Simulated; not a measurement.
Species: H2SSi, SMILES `[SiH]S` (charge 0, multiplicity 3).

Give a relaxed geometry from PBE0-D3(BJ)/def2-TZVP run with an electronic-structure code.

This is not unique; one that fits is the end point of this relaxation (other conformers can exist; outside a Z-matrix the atoms follow the SMILES, hydrogens last).
Bonds (Å): Si1–S2 2.114, Si1–H3 1.496, S2–H4 1.348. Angles (°): S2–Si1–H3 117.9, Si1–S2–H4 98.3.
